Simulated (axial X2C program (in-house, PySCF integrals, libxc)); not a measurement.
Spin–orbit effects down a group: molecules with Na, CCSD(T)

Calculated with an axial X2C code built on PySCF integrals, spin-free (one-electron X2C) or two-component (2c: spin–orbit coupling with atomic mean-field Coulomb and Gaunt terms, which also bring small scalar terms), in Dyall basis sets with cores contracted in-house; open shells are unrestricted.

Basis sets: At dyall-cv3z, Cl dyall-av3z, F dyall-av3z, I dyall-cv3z, Na dyall-cv3z. Frozen shells (counts by l): NaF Na 2s1p, F 1s, 8 electrons correlated; NaCl Cl 2s1p, Na 2s1p, 8 electrons correlated; NaI I 4s3p2d, Na 2s1p, 8 electrons correlated; NaAt At 5s4p3d1f, Na 2s1p, 8 electrons correlated. Coupled cluster in natural virtuals with an MP2 remainder. Where the outer core of a metal is frozen, bonds come out longer and ionisation energies lower.

| molecule | spin-free state | Re (Å) | ωe (cm⁻¹) | De (eV) | 2c state | Re 2c (Å) | ωe 2c (cm⁻¹) | De 2c (eV) |
| --- | --- | --- | --- | --- | --- | --- | --- | --- |
| NaF | M_S = 0, Λ = 0 | 1.952 | 517.9 | 4.89 | Ω = 0 | 1.952 | 517.9 | 4.87 |
| NaCl | M_S = 0, Λ = 0 | 2.397 | 350.8 | 4.14 | Ω = 0 | 2.397 | 350.7 | 4.11 |
| NaI | M_S = 0, Λ = 0 | 2.752 | 252.0 | 3.24 | Ω = 0 | 2.755 | 251.2 | 2.96 |
| NaAt | M_S = 0, Λ = 0 | 2.833 | 233.2 | 2.97 | Ω = 0 | 2.850 | 226.0 | 2.22 |

(1) Work out the shifts from the spin-free to the two-component result.

Each entry is the lowest single determinant of a limited PBE0 search at one distance. De goes to single-determinant-based atoms at the same level (for ions the charge split of lowest energy) and is withheld (n/a) where an atom does not fit its ground term or J level. Main or longest-lived isotopes.

Results:

(1) 

| molecule | 2c state | ΔRe (Å) | Δωe (cm⁻¹) | ΔDe (eV) |
| --- | --- | --- | --- | --- |
| NaF | Ω = 0 | 0.000 | 0.0 | -0.02 |
| NaCl | Ω = 0 | 0.000 | -0.1 | -0.03 |
| NaI | Ω = 0 | 0.003 | -0.8 | -0.28 |
| NaAt | Ω = 0 | 0.017 | -7.2 | -0.75 |

Shifts of one unit in the last digit are rounding.

Run times: 8 timed runs behind this (inputs of 2 atoms) needed 7.5 to 15 s of wall time each (median 10 s), on one thread of various Arm Neoverse and Intel Xeon processors. The hosts were shared with other jobs.
